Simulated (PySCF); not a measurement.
barium atom (Ba), singlet (core potentials on Ba); PBE/def2-SVP, IEF-PCM(2-propanol) in PySCF.

Here is a job for PySCF.
```python
from pyscf import gto, scf, dft, solvent

mol = gto.Mole()
mol.atom = '''
    Ba    0.000000    0.000000    0.000000
'''
mol.basis = 'def2-svp'
mol.ecp = {'Ba': 'def2-svp'}
mol.charge = 0
mol.spin = 0
mol.verbose = 4
mol.build()

mf = dft.RKS(mol)
mf.xc = 'pbe'
mf = mf.PCM()
mf.with_solvent.method = 'IEF-PCM'
mf.with_solvent.eps = 19.264
mf.kernel()
```

The log (banner, timings and long lists left out):

```
PySCF version 2.14.0

[INPUT] verbose = 4
[INPUT] num. atoms = 1
[INPUT] num. electrons = 10
[INPUT] charge = 0
[INPUT] spin (= nelec alpha-beta = 2S) = 0
[INPUT] symmetry False subgroup None
[INPUT] Mole.unit = angstrom
[INPUT] Symbol           X                Y                Z      unit          X                Y                Z       unit  Magmom
[INPUT]  1 Ba     0.000000000000   0.000000000000   0.000000000000 AA    0.000000000000   0.000000000000   0.000000000000 Bohr   0.0

nuclear repulsion = 0
number of shells = 9
number of NR pGTOs = 49
number of NR cGTOs = 23
basis = def2-svp
ecp = {'Ba': 'def2-svp'}

******** <class 'pyscf.solvent._attach_solvent.PCMRKS'> ********
method = PCMRKS
initial guess = minao
damping factor = 0
level_shift factor = 0
DIIS = <class 'pyscf.scf.diis.CDIIS'>
diis_start_cycle = 1
diis_space = 8
diis_damp = 0
SCF conv_tol = 1e-09
SCF conv_tol_grad = None
SCF max_cycles = 50
direct_scf = True
direct_scf_tol = 1e-13
XC library pyscf.dft.libxc version 7.1.2
    S. Lehtola, C. Steigemann, M. J. T. Oliveira, and M. A. L. Marques,  SoftwareX 7, 1–5 (2018)
XC functionals = pbe
    J. P. Perdew, K. Burke, and M. Ernzerhof,  Phys. Rev. Lett. 77, 3865 (1996)
    J. P. Perdew, K. Burke, and M. Ernzerhof,  Phys. Rev. Lett. 78, 1396 (1997)
    J. P. Perdew, K. Burke, and M. Ernzerhof,  Phys. Rev. Lett. 77, 3865 (1996)
    J. P. Perdew, K. Burke, and M. Ernzerhof,  Phys. Rev. Lett. 78, 1396 (1997)
radial grids:
    Treutler-Ahlrichs [JCP 102, 346 (1995); DOI:10.1063/1.469408] (M4) radial grids

becke partition: Becke, JCP 88, 2547 (1988); DOI:10.1063/1.454033
pruning grids: <function nwchem_prune>
grids dens level: 3
symmetrized grids: False
atomic radii adjust function: <function treutler_atomic_radii_adjust>
small_rho_cutoff = 0
******** <class 'pyscf.solvent.pcm.PCM'> (In testing) ********

WARN: PCM is an experimental feature. It is still in testing.
Features and APIs may be changed in the future.

lebedev_order = 29 (302 grids per sphere)
eps = 19.264
frozen = False
Set gradient conv threshold to 3.16228e-05
Initial guess from minao.
tot grids = 23928
PCM E_diel = -0.0350490409597245
Solvent Energy = -0.0350490409597245
init E= -15.5546182573408
  HOMO = -0.145296732154585  LUMO = -0.143685514048748  gap/eV = 0.04384
PCM E_diel = -0.000264288054549279
Solvent Energy = -0.000264288054549279
cycle= 1 E= -25.4282819508394  delta_E= -9.87  |g|= 0.164  |ddm|= 3.69
  HOMO = -0.0951341238030634  LUMO = -0.0389556871674942  gap/eV = 1.52869
PCM E_diel = -0.00094345048067318
Solvent Energy = -0.00094345048067318
cycle= 2 E= -25.4404381002534  delta_E= -0.0122  |g|= 0.0438  |ddm|= 2.38
  HOMO = -0.103460934657836  LUMO = -0.0555923833894766  gap/eV = 1.30257
PCM E_diel = -0.000795447710360794
Solvent Energy = -0.000795447710360794
cycle= 3 E= -25.4411568412356  delta_E= -0.000719  |g|= 0.000583  |ddm|= 0.301
  HOMO = -0.103844632436444  LUMO = -0.0561423282891752  gap/eV = 1.29805
PCM E_diel = -0.00080080926312775
Solvent Energy = -0.00080080926312775
cycle= 4 E= -25.4411571189937  delta_E= -2.78e-07  |g|= 8.32e-05  |ddm|= 0.0113
  HOMO = -0.103871822276403  LUMO = -0.0561989108449042  gap/eV = 1.29725
PCM E_diel = -0.000800335539833592
Solvent Energy = -0.000800335539833592
cycle= 5 E= -25.4411571227676  delta_E= -3.77e-09  |g|= 1.76e-06  |ddm|= 0.00101
  HOMO = -0.103871412896651  LUMO = -0.0561980305712024  gap/eV = 1.29726
PCM E_diel = -0.000800348092786264
Solvent Energy = -0.000800348092786264
cycle= 6 E= -25.4411571227697  delta_E= -2.03e-12  |g|= 4.27e-09  |ddm|= 2.68e-05
  HOMO = -0.103871412535813  LUMO = -0.0561980319582361  gap/eV = 1.29726
PCM E_diel = -0.000800348006002974
Solvent Energy = -0.000800348006002974
Extra cycle  E= -25.4411571227696  delta_E= 1.78e-14  |g|= 1.84e-09  |ddm|= 1.83e-07
converged SCF energy = -25.4411571227696
```
